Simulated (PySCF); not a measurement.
# Stretching AlAt

Set-up: PySCF, scalar-relativistic core potentials, basis sets Al cc-pV(D+d)Z, At cc-pVDZ-PP with ECP60. Energies in eV from Al + At in their ground configurations at the same level. State: ¹Σ⁺ (singlet), closed shell.

All columns are PBE. A positive dipole means Al(−)At(+).

```json
{"R (Å)": "2.288", "E (eV)": "-2.904", "μ (D)": "0.64", "Mulliken charge on Al (basis-dependent)": "-0.02", "HOMO (eV)": "-5.21", "LUMO (eV)": "-2.14", "Mayer bond order": "1.48", "⟨S²⟩": "0.00"}
{"R (Å)": "2.394", "E (eV)": "-3.360", "μ (D)": "0.05", "Mulliken charge on Al (basis-dependent)": "0.05", "HOMO (eV)": "-5.38", "LUMO (eV)": "-2.27", "Mayer bond order": "1.42", "⟨S²⟩": "0.00"}
{"R (Å)": "2.500", "E (eV)": "-3.614", "μ (D)": "-0.56", "Mulliken charge on Al (basis-dependent)": "0.12", "HOMO (eV)": "-5.54", "LUMO (eV)": "-2.40", "Mayer bond order": "1.36", "⟨S²⟩": "0.00"}
{"R (Å)": "2.580", "E (eV)": "-3.707", "μ (D)": "-1.02", "Mulliken charge on Al (basis-dependent)": "0.16", "HOMO (eV)": "-5.65", "LUMO (eV)": "-2.50", "Mayer bond order": "1.32", "⟨S²⟩": "0.00"}
{"R (Å)": "2.660", "E (eV)": "-3.739", "μ (D)": "-1.48", "Mulliken charge on Al (basis-dependent)": "0.20", "HOMO (eV)": "-5.74", "LUMO (eV)": "-2.60", "Mayer bond order": "1.28", "⟨S²⟩": "0.00"}
{"R (Å)": "2.740", "E (eV)": "-3.725", "μ (D)": "-1.94", "Mulliken charge on Al (basis-dependent)": "0.23", "HOMO (eV)": "-5.81", "LUMO (eV)": "-2.70", "Mayer bond order": "1.24", "⟨S²⟩": "0.00"}
{"R (Å)": "2.846", "E (eV)": "-3.652", "μ (D)": "-2.54", "Mulliken charge on Al (basis-dependent)": "0.27", "HOMO (eV)": "-5.87", "LUMO (eV)": "-2.82", "Mayer bond order": "1.20", "⟨S²⟩": "0.00"}
{"R (Å)": "2.979", "E (eV)": "-3.502", "μ (D)": "-3.28", "Mulliken charge on Al (basis-dependent)": "0.30", "HOMO (eV)": "-5.71", "LUMO (eV)": "-2.97", "Mayer bond order": "1.15", "⟨S²⟩": "0.00"}
{"R (Å)": "3.139", "E (eV)": "-3.272", "μ (D)": "-4.12", "Mulliken charge on Al (basis-dependent)": "0.34", "HOMO (eV)": "-5.49", "LUMO (eV)": "-3.14", "Mayer bond order": "1.11", "⟨S²⟩": "0.00"}
{"R (Å)": "3.352", "E (eV)": "-2.931", "μ (D)": "-5.16", "Mulliken charge on Al (basis-dependent)": "0.37", "HOMO (eV)": "-5.24", "LUMO (eV)": "-3.36", "Mayer bond order": "1.06", "⟨S²⟩": "0.00"}
```

A fit through these points gives, at Re = 2.671 Å, μ = -1.55 D and dμ/dR = -5.78 D/Å; the reduced mass is 23.91 u.

**Question.** How strong is the fundamental in the double-harmonic approximation, I = 42.26·(dμ/dR)²/μred km/mol?

**Answer.** I = 42.26·(-5.78)²/23.91 = 59.0 km/mol at PBE.

These are scalar-relativistic numbers at best; spin–orbit coupling would shift them, the dissociation energy most.
